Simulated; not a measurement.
Species: V III. Configuration: [Ar] 3d3.

All-electron calculation, Dirac Kohn-Sham, PBE, spin-unpolarised, spherical densities, finite nucleus; open shells fill j = l - 1/2 first; Fermi nuclear charge, rms radius 3.6002 fm. Program: a radial shooting solver on a logarithmic mesh with Libxc functionals.

Energy parts (hartree):
total: -948.20958
kinetic: 958.42134
electron-nucleus: -2245.74279
Hartree: 383.90741
exchange-correlation: -44.79554

Orbitals (lengths in bohr, moments of r in powers of bohr; r(max) is where P^2 peaks):
\begin{tabular}{lrrrr}
orbital & occ. & eigenvalue (hartree) & r(max) & small-component weight \\ \hline
1s1/2 & 2 & -197.7282 & 0.04349 & 6.80e-03 \\
2s1/2 & 2 & -22.74292 & 0.2556 & 1.20e-03 \\
2p1/2 & 2 & -19.26278 & 0.2065 & 1.18e-03 \\
2p3/2 & 4 & -19.00179 & 0.2088 & 1.17e-03 \\
3s1/2 & 2 & -3.18733 & 0.8202 & 2.51e-04 \\
3p1/2 & 2 & -2.24539 & 0.8416 & 2.18e-04 \\
3p3/2 & 4 & -2.21487 & 0.8482 & 2.15e-04 \\
3d3/2 & 3 & -0.78408 & 0.8883 & 1.29e-04 \\
3d5/2 & 0 & -0.78147 & 0.8906 & 1.28e-04 \\
\end{tabular}

The highest occupied level is 3d3/2 at -21.336 eV. For comparison, the ionisation energy in NIST's Atomic Spectra Database is 29.311 eV (measured). In exact Kohn-Sham theory the highest level is minus the ionisation energy, but local and semilocal functionals leave it too shallow, through self-interaction and a potential that decays too fast; potentials with the right tail come closer. Summed over all electrons, <r^2> = 16.85 bohr^2, which gives a Langevin (diamagnetic) susceptibility term of -13.3 x 10^-6 cm^3/mol. The density falls to 0.001 e/bohr^3 at r = 3.16 bohr.

Beside tabulated values, note that spin-unpolarised runs miss the spin-polarisation part of the exchange energy of open shells.

The run behind this took 0.11 s on one thread (processor not recorded).
